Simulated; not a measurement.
The numbers below are computed, except where a source is named.
All-electron atom: neutral radium in [Rn] 7s2.

Code: a radial shooting solver on a logarithmic mesh with Libxc functionals. Model: scalar-relativistic Kohn-Sham, LDA (Slater exchange, Perdew-Wang correlation), spin-polarised, spherical densities, finite nucleus; Fermi nuclear charge, rms radius 5.7211 fm.

Energy parts (hartree):
part                       energy
total                 -24950.2139
kinetic                28804.4516
electron-nucleus      -62732.1073
Hartree                 9400.9073
exchange-correlation    -423.4654

Orbitals (lengths in bohr, moments of r in powers of bohr):
1s: occ. 2; eigenvalue (hartree) -3823.461; <r^4> 2.480e-07
2s: occ. 2; eigenvalue (hartree) -702.8071; <r^4> 0.00003469
2p: occ. 6; eigenvalue (hartree) -592.7711; <r^4> 0.00003026
3s: occ. 2; eigenvalue (hartree) -174.3316; <r^4> 0.001230
3p: occ. 6; eigenvalue (hartree) -143.4038; <r^4> 0.001422
3d: occ. 10; eigenvalue (hartree) -114.5854; <r^4> 0.001093
4s: occ. 2; eigenvalue (hartree) -42.73487; <r^4> 0.02561
4p: occ. 6; eigenvalue (hartree) -32.60753; <r^4> 0.03497
4d: occ. 10; eigenvalue (hartree) -21.75988; <r^4> 0.04492
4f: occ. 14; eigenvalue (hartree) -10.02680; <r^4> 0.05762
5s: occ. 2; eigenvalue (hartree) -8.90331; <r^4> 0.5050
5p: occ. 6; eigenvalue (hartree) -5.86642; <r^4> 0.8453
5d: occ. 10; eigenvalue (hartree) -2.54586; <r^4> 1.981
6s: occ. 2; eigenvalue (hartree) -1.29151; <r^4> 14.23
6p: occ. 6; eigenvalue (hartree) -0.61419; <r^4> 37.90
7s: occ. 2; eigenvalue (hartree) -0.12563; <r^4> 942.8

The highest occupied level is 7s at -3.419 eV. The electron density at the nucleus is 4.827e+06 e/bohr^3 (large components only). The density falls to 0.001 e/bohr^3 at r = 5.48 bohr. Summed over all electrons, <r^2> = 108.5 bohr^2, which gives a Langevin (diamagnetic) susceptibility term of -86 x 10^-6 cm^3/mol.

Run time: the calculation behind this needed 2.4 s on one thread (processor not recorded).
